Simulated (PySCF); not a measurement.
Members of one series of related molecules.

All values: wB97X-D/def2-SVPD (PySCF) at GFN2-xTB geometries, gas phase, one conformer each. Core orbitals are frozen in the response; Δα² is half the sum of the squared differences of the principal polarisabilities.

(1) Rank by dipole moment, highest first.
A. `[CH2:1]=[CH:2][CH2:3][NH:4][SiH2:5][O:6][CH3:7]` with C1–C2–C3–N4 -129°, C2–C3–N4–Si5 142°, C3–N4–Si5–O6 176°, N4–Si5–O6–C7 176°
B. `[CH3:1][CH2:2][NH:3][SiH2:4][O:5][CH3:6]` with C1–C2–N3–Si4 150°, C2–N3–Si4–O5 179°, N3–Si4–O5–C6 61°
C. `[CH3:1][O:2][SiH2:3][NH:4][C:5]([CH3:6])=[O:7]` with C1–O2–Si3–N4 180°, O2–Si3–N4–C5 -179°, Si3–N4–C5–C6 179°

(2) Rank by HOMO energy, highest first.
A. `CO[SiH2]NC1CC1`
B. `CO[SiH2]NC(C)=O`
C. `C=CCN[SiH2]OC`

(3) Rank by mean static polarisability, highest first.
A. `C=CCN[SiH2]OC`
B. `CO[SiH2]NC1CC1`
C. `O=C(C)N[SiH2]OC`

Results:

(1) C (3.26 D), B (1.55 D), A (0.56 D).

(2) C (-8.59 eV), A (-8.78 eV), B (-9.52 eV).

(3) A (12.83 Å³), B (12.14 Å³), C (11.18 Å³).

All values together:

```csv
SMILES,formula,μ (D),HOMO (eV),LUMO (eV),α (Å³),Δα (Å³),electrons,α per electron (Å³)
CCN[SiH2]OC,C3H11NOSi,1.55,-8.66,2.23,11.09,2.61,58,0.191
CO[SiH2]NC1CC1,C4H11NOSi,1.46,-8.78,2.26,12.14,2.69,64,0.190
CO[SiH2]NC(C)=O,C3H9NO2Si,3.26,-9.52,2.00,11.18,4.13,64,0.175
C=CCN[SiH2]OC,C4H11NOSi,0.56,-8.59,2.10,12.83,4.94,64,0.200
```

Conformers: `[CH3:1][CH2:2][NH:3][SiH2:4][O:5][CH3:6]` with C1–C2–N3–Si4 150°, C2–N3–Si4–O5 179°, N3–Si4–O5–C6 61°; `[CH3:1][O:2][SiH2:3][NH:4][CH:5]1[CH2:6][CH2:7]1` with C1–O2–Si3–N4 -60°, O2–Si3–N4–C5 180°, Si3–N4–C5–C6 -142°; `[CH3:1][O:2][SiH2:3][NH:4][C:5]([CH3:6])=[O:7]` with C1–O2–Si3–N4 180°, O2–Si3–N4–C5 -179°, Si3–N4–C5–C6 179°; `[CH2:1]=[CH:2][CH2:3][NH:4][SiH2:5][O:6][CH3:7]` with C1–C2–C3–N4 -129°, C2–C3–N4–Si5 142°, C3–N4–Si5–O6 176°, N4–Si5–O6–C7 176°.

Run times: 4 timed runs behind this (TDDFT wB97X-D/def2-SVPD; inputs of 16 to 18 atoms) took 89 s to 1.7 min of wall time each, on one thread of Arm Neoverse N1. The hosts were shared with other jobs.
